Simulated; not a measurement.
Geometry (Å), basis def2-TZVPPD:
```xyz
2

As     0.00000     0.00000    -0.04516
H      0.00000     0.00000     1.49035
```

Output of a run of the program:

```
WARN dft: RAYON_NUM_THREADS=1 ignored (pool sized by the plan → 1); use --threads N
Functional definition: HF
integrals: 0.01 GiB planned
284 factors; integrals over basis functions are off by at most 1.2e0 eV
214 factors; integrals over basis functions are off by at most 1.2e2 eV
mean field: 0.12 GiB planned
mean field evaluation 1: about -60810.6808 eV, gradient 5.4e0 eV
mean field evaluation 2: about -60810.9818 eV, gradient 2.0e0 eV
mean field evaluation 4: about -60811.0423 eV, gradient 3.0e-1 eV
mean field -60811.04320697 eV, -2234.7646186508 hartree, gradient 1.2e-6 eV, S^2 2.020375; 0 other end points of the search recorded, 0 dependent functions left out
14 core orbitals not correlated
reference -60811.04320697 eV, -2234.7646186508 hartree; 4, 2 occupied and 53, 55 virtual orbitals, 214 factors
second order -2.62888718 eV of doubles, -0.00000000 eV of singles
Total energy: -60813.67209416 eV, -2234.8612284729 hartree
```

**Question.** Write an input that produces this run.

**Answer.** Several could match; the one computed here: 
```yaml
crystal:
  periodic: [false, false, false]
  atoms:
    - {symbol: As, position_ang: [-0.00000000, -0.00000000, -0.04516217]}
    - {symbol: H, position_ang: [0.00000000, 0.00000000, 1.49035146]}
basis:
  gaussian:
    orbitals: def2-TZVPPD.json
    fitting: {mean_field: def2-universal-jkfit, correlation: def2-TZVPPD-RIFIT.json}
magnetization: {spin_polarized: true, initial_magnetization: 2}
correlation: {method: mp2, electrons: outside_noble_gas}
``` A basis named .json is the Basis Set Exchange file of that set.

Keys are those of the program.
